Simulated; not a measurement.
Neutral ruthenium, 44 electrons, occupied as [Kr] 4d6.75 5s1.25 (fractional occupations, a model configuration).

Calculated with a radial shooting solver on a logarithmic mesh with Libxc functionals: Dirac Kohn-Sham, SOGGA, spin-unpolarised, spherical densities, finite nucleus; open shells are shared between the two j in proportion to 2j + 1; Fermi nuclear charge, rms radius 4.4809 fm.

Energy parts (eV):
part                       energy
total                 -123235.113
kinetic                128232.438
electron-nucleus      -298173.923
Hartree                 50268.934
exchange-correlation    -3562.562

Orbitals (lengths in bohr, moments of r in powers of bohr; r(max) is where P^2 peaks):
orbital,occ.,eigenvalue (eV),r(max)
1s1/2,2,-21912.68,0.02172
2s1/2,2,-3150.661,0.1231
2p1/2,2,-2911.885,0.09549
2p3/2,4,-2781.082,0.09949
3s1/2,2,-555.2159,0.3620
3p1/2,2,-462.5600,0.3487
3p3/2,4,-440.3612,0.3582
3d3/2,4,-276.1773,0.2994
3d5/2,6,-271.8510,0.3022
4s1/2,2,-76.9483,0.9142
4p1/2,2,-49.3480,0.9655
4p3/2,4,-45.9480,0.9905
4d3/2,2.7,-5.9025,1.204
4d5/2,4.05,-5.5731,1.216
5s1/2,1.25,-4.3864,2.705
5p1/2,0,-0.9811,3.706
5p3/2,0,-0.8678,3.859

The highest occupied level is 5s1/2 at -4.386 eV. Summed over all electrons, <r^2> = 54.24 bohr^2, which gives a Langevin (diamagnetic) susceptibility term of -43 x 10^-6 cm^3/mol. The density falls to 0.001 e/bohr^3 at r = 4.54 bohr.

Time and hardware: the calculation behind this took 0.18 s (wall time) on one thread (processor not recorded).
